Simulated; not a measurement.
The same path of CH₃B₂ClO (8 atoms, charge 0, multiplicity 1) was run 3 times with different band settings. The coordinate that changes most is the dihedral H6–B3–B4–Cl5.

Level of theory: RKS LDA/def2-SVP.

Relaxed end points:

```xyz
8
Properties=species:S:1:pos:R:3
O 0.260 2.457 -0.017
C 0.512 1.345 0.088
B 0.704 -0.120 0.157
B -0.781 -0.808 -0.277
Cl -2.302 0.051 -0.324
H 0.759 -0.436 1.351
H 1.691 -0.485 -0.472
H -0.843 -2.004 -0.507
```

```xyz
8
Properties=species:S:1:pos:R:3
O 0.134 2.448 0.298
C 0.410 1.338 0.345
B 0.626 -0.126 0.359
B -0.749 -0.806 -0.358
Cl -1.906 0.077 -1.323
H 0.944 -0.539 1.467
H 1.472 -0.384 -0.505
H -0.932 -2.009 -0.283
```

Common settings: movable images 7; climbing image yes; optimiser quadratic models (default); start path IDPP; iteration limit 60; end points relaxed.

| run | spring | force threshold |
| --- | --- | --- |
| 1 | 5.0 eV/Å² | 0.05 eV/Å |
| 2 | 5.0 eV/Å² | 0.2 eV/Å |
| 3 | 20.0 eV/Å² | 0.05 eV/Å |

Q: What does each run give, and how far can it be trusted?

A: Run 1: converged after 5 iterations, highest image 0.002 eV above the first end. The top lies less than 8 meV above the higher end, about what the thresholds resolve: that end is a shoulder or a very shallow well. A vibrational analysis at the climbing image gives one clearly imaginary mode, 46i cm⁻¹: a first-order saddle point.
Run 2: converged after 3 iterations, highest image 0.002 eV above the first end. The threshold of 0.2 eV/Å is loose, so the images may lie well off the minimum-energy path. The top lies less than 8 meV above the higher end, about what the thresholds resolve: that end is a shoulder or a very shallow well. Another band between the same ends (7 images) ends at a top of the same energy, where a vibrational analysis finds 1 clearly imaginary mode.
Run 3: converged after 5 iterations, highest image 0.002 eV above the first end. The top lies less than 8 meV above the higher end, about what the thresholds resolve: that end is a shoulder or a very shallow well. Another band between the same ends (7 images) ends at a top of the same energy, where a vibrational analysis finds 1 clearly imaginary mode.

Wall time of the runs: LDA/def2-SVP vibrational analysis, 78 s; LDA/def2-SVP path search (3 runs, 8 atoms), 69 s to 1.7 min each; LDA/def2-SVP relaxation (2 runs, 8 atoms), 80 s to 2 min each. They ran on one thread of Arm Neoverse N1. Launch command: `dft run input.yaml --threads 1 --pin off --max-ram 2048MiB --backend cpu --events-out ev --progress --plain --runs-dir out`. This isn't a like-for-like benchmark. The hosts were shared, and the program was a development build.
